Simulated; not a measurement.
Question: Coulomb parameter of the 6d shell of the bohrium ion Bh2+ in the model configuration [Rn] 5f14 6d3.5 7s1.5, as a second difference U = [E(n + 0.5) + E(n - 0.5) - 2 E(n)] / (0.5)^2 with all orbitals relaxed. "Bare": the charge of the atom changes with n. "Screened": the 7s shell takes up the change at fixed total charge, which measures U(6d,6d) + U(7s,7s) - 2 U(6d,7s). All-electron calculation, scalar-relativistic Kohn-Sham, SCAN, spin-unpolarised, spherical densities, finite nucleus; meta-GGA in the generalised Kohn-Sham scheme; Fermi nuclear charge, rms radius 5.97 fm (estimated from 0.836 A^(1/3) + 0.57 fm). Program: a radial shooting solver on a logarithmic mesh with Libxc functionals. Estimate both.

Answer: U(bare) = 10.394 eV, U(screened by 7s) = 0.285 eV, against the Slater integral F0(6d,6d) = 12.691 eV with frozen orbitals.

Time and hardware: 5 timed runs behind this took 0.17 to 0.18 s of wall time each (median 0.18 s), on one thread (processor not recorded).
